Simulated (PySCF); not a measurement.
This PySCF input asks for the NMR shieldings of SMILES B/C=C(/Br)C(C)C, C5H10BBr; the geometry comes from GFN2-xTB.

```python
import basis_set_exchange as bse
import numpy as np
from pyscf import gto, dft
from pyscf.prop import nmr

atoms = """
B     2.524583    0.217868   -0.961478
C     1.838220   -0.659032    0.098622
C     0.549474   -0.632611    0.462588
Br   -0.030104   -1.847217    1.834549
C    -0.543908    0.236483   -0.071494
C    -1.641970   -0.613301   -0.715478
C    -1.122698    1.129002    1.028781
H     3.667457    0.063824   -1.151732
H     1.947658    1.027222   -1.575594
H     2.459549   -1.381847    0.617496
H    -0.101388    0.874572   -0.839874
H    -1.223261   -1.253229   -1.489745
H    -2.132489   -1.239552    0.026742
H    -2.391290    0.031502   -1.167653
H    -1.593828    0.530852    1.805981
H    -1.873381    1.792991    0.607059
H    -0.339623    1.734502    1.481319
"""
names = dict.fromkeys(["B", "C", "Br", "H"], "pcSseg-1")
basis = {el: gto.basis.parse(bse.get_basis(n, elements=[el], fmt="nwchem")) for el, n in names.items()}
mol = gto.M(atom=atoms, basis=basis, charge=0, verbose=0)
mf = dft.RKS(mol, xc="PBE0")
mf.grids.level = 2
mf.grids.alignment = dft.numint.BLKSIZE   # the property module wants whole blocks of grid points
mf.conv_tol = 1e-9
mf.kernel()

calc = nmr.RKS(mf)   # GIAO
C = mf.mo_coeff
Co = C[:, mf.mo_occ > 0]
resp = mf.gen_response(singlet=True, hermi=2)
def vind(x):   # induced exchange potential for any number of trial vectors
    d = np.einsum("pi,xij,qj->xpq", C, 2 * x.reshape(-1, C.shape[1], Co.shape[1]), Co, optimize=True)
    return np.einsum("xpq,pi,qj->xij", resp(d - d.transpose(0, 2, 1)), C, Co, optimize=True).ravel()
mo1, _ = nmr.rhf.solve_mo1(calc, with_cphf=vind)
sigma = calc.kernel(mo1)
for i, s in enumerate(sigma):   # ppm
    w = np.linalg.eigvalsh((s + s.T) / 2)
    print("%2d %-2s iso %8.1f  s11 %8.1f  s22 %8.1f  s33 %8.1f" % (i, mol.atom_pure_symbol(i), w.mean(), *w))
```

**Question.** What does it print?

**Answer.** 
```
 0 B  iso     36.4  s11    -18.2  s22     -6.3  s33    133.7
 1 C  iso     41.3  s11    -65.2  s22     43.7  s33    145.3
 2 C  iso    -17.6  s11   -123.0  s22     -0.6  s33     70.6
 3 Br iso   1926.2  s11   1432.4  s22   1671.5  s33   2674.9
 4 C  iso    146.7  s11    126.5  s22    151.3  s33    162.4
 5 C  iso    161.6  s11    148.9  s22    150.3  s33    185.7
 6 C  iso    161.8  s11    149.2  s22    150.4  s33    185.9
 7 H  iso     25.1  s11     21.2  s22     26.9  s33     27.2
 8 H  iso     24.7  s11     17.9  s22     26.7  s33     29.6
 9 H  iso     24.1  s11     19.7  s22     21.0  s33     31.6
10 H  iso     27.8  s11     23.8  s22     25.5  s33     33.9
11 H  iso     30.6  s11     26.7  s22     27.8  s33     37.3
12 H  iso     30.0  s11     25.2  s22     31.9  s33     33.0
13 H  iso     30.6  s11     26.4  s22     27.7  s33     37.6
14 H  iso     30.0  s11     25.2  s22     31.9  s33     33.0
15 H  iso     30.6  s11     26.4  s22     27.7  s33     37.6
16 H  iso     30.6  s11     26.7  s22     27.7  s33     37.4
```

These numbers come from an equivalent density-fitted implementation of the same equations, which agrees with the script to about 0.01 ppm for H and up to a few tenths of a ppm for heavy atoms, so last digits may differ.

Relativistic effects, spin–orbit coupling among them, are left out; they matter for Br and for the light atoms bonded to it.

Size and cost of the density-fitted run: 193 basis functions, 61 s wall time on 1 thread of an Arm Neoverse N1, shared host; peak memory 0.91 GiB.
